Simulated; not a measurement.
`C[B](F)[SbH][Cl]` + `F[SiH2][SiH3]` → `CB(F)[SiH2]F` + `[SiH3][SbH][Cl]`  (redistribution)

Gas-phase electronic energies from the program, PBE0-D4/def2-TZVP geometries. CBS: MP2 limit from def2 TZ/QZ plus the TZ coupled-cluster correction, frozen cores. DFT in def2-TZVPP. B3LYP here is the variant with VWN-RPA as its local correlation; programs differ in this. Elements past krypton have def2 core potentials. For Sb outer-core shells are correlated without core-valence functions, which leaves a few kJ/mol of doubt a bond. One conformer a species, not always the lowest.

Problem. Is it downhill or uphill in electronic energy at CCSD(T)/CBS, and by how much? (Estimate.)

Solution. The program gave: Downhill: ΔE = -4.3 kJ/mol.

Problem. What do these levels give: r2SCAN-D4, PBE0-D4, B3LYP-D4, ωB97X-V, ωB97M-V, r2SCAN, PBE0, SCS-MP2/def2-TZVPP, CCSD/def2-TZVPP, SCS-MP2/def2-QZVPP, HF/CBS(def2), CCSD/CBS(def2)? (Best estimate.)

Solution. The calculation gave: r2SCAN-D4 -3.9, PBE0-D4 -5.3, B3LYP-D4 -7.0, ωB97X-V -4.7, ωB97M-V -5.5, r2SCAN -4.1, PBE0 -6.1, SCS-MP2/def2-TZVPP -4.0, CCSD/def2-TZVPP -3.5, SCS-MP2/def2-QZVPP -5.2, HF/CBS(def2) -10.7, CCSD/CBS(def2) -5.6 kJ/mol.

Largest T1 diagnostic among the species: 0.013.

In def2-TZVPP, CCSD(T) changes the Hartree–Fock value by +8.0 kJ/mol (the triples alone add +1.2 kJ/mol) and MP2 changes it by +7.9 kJ/mol.

Wall-clock times of runs on species here (7 to 10 atoms): PBE0-D4/def2-TZVPP single point (4 runs), 0.9 to 2.3 s each; wB97X-V/def2-TZVPP single point (4 runs), 2.4 to 5.5 s each; MP2/def2-QZVPP single point (4 runs), 4.2 to 15 s each; CCSD(T)/def2-TZVPP single point (4 runs), 13 s to 2.1 min each. They ran on 2 to 4 threads of AMD EPYC 9R45 or Intel Xeon Platinum 8488C (where recorded). Some hosts were shared, and the program was a development build.
